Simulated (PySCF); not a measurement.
Two species compared at the same levels of theory.

First species: TiF4(tmeda), C6H16F4N2Ti (singlet state).
SMILES: `C[N]1(C)CC[N](C)(C)->[Ti]<-1([F])([F])([F])[F]`

Second species: CH7FSi2.
InChI=1S/CH7FSi2/c2-4-1-3/h1,4H2,3H3

Levels: CAM-B3LYP/def2-SVPD for HOMO energy, LUMO energy, HOMO–LUMO gap and static isotropic polarisability; TDDFT CAM-B3LYP/def2-SVPD for lowest singlet excitation; TDA CAM-B3LYP/def2-SVPD for lowest triplet excitation (Tamm–Dancoff). Geometries: PBE0-D3(BJ)/def2-SVP. Each species is one conformer at its optimised geometry, gas phase, non-relativistic unless stated; the electronic structure was computed with PySCF and density fitting.

The conformers computed, where there is a choice (atom-mapped SMILES and torsion angles):
- `[F:1][SiH2:2][CH2:3][SiH3:4]`: F1–Si2–C3–Si4 -57°

```
                                property   column X  column Y
                             HOMO energy  -10.30 eV  -9.54 eV
                             LUMO energy    0.95 eV  -0.67 eV
                           HOMO–LUMO gap   11.25 eV   8.87 eV
               lowest singlet excitation    7.94 eV   5.18 eV
lowest triplet excitation (Tamm–Dancoff)    7.52 eV   5.00 eV
         static isotropic polarisability    66.4 au  122.0 au
```

Which column belongs to which species?

Column X is the second species and column Y the first. The first has 29 atoms and 124 electrons, the second 11 and 50.

How does each property change from the first species to the second?

HOMO energy -0.76 eV; LUMO energy +1.62 eV; HOMO–LUMO gap +2.38 eV; lowest singlet excitation +2.76 eV; lowest triplet excitation (Tamm–Dancoff) +2.52 eV; static isotropic polarisability -55.6 au.

On the first: The vertical singlet–triplet gap S1 − T1 is 0.18 eV (TDDFT singlet less Tamm–Dancoff triplet; S1: HOMO→LUMO, weight 0.98; T1: HOMO→LUMO, weight 0.98). The 15 singlets span 5.18 to 7.30 eV, and their oscillator strengths add up to 0.17.

On the second: The vertical singlet–triplet gap S1 − T1 is 0.42 eV (TDDFT singlet less Tamm–Dancoff triplet; S1: HOMO→LUMO+1, weight 0.42, beside HOMO→LUMO, weight 0.41; T1: HOMO→LUMO+1, weight 0.36, beside HOMO→LUMO, weight 0.32). No computed singlet falls in the visible range (750 to 380 nm, 1.65 to 3.26 eV); S1 lies 4.68 eV above its blue end.

Cost: of two timed runs behind this (TDDFT CAM-B3LYP/def2-SVPD; inputs of 11 to 29 atoms), the shorter took 1.8 min of wall time and the longer 4.8 min, on 1 to 2 threads of Arm Neoverse V1 or Intel Xeon Platinum 8488C. The hosts were shared with other jobs.
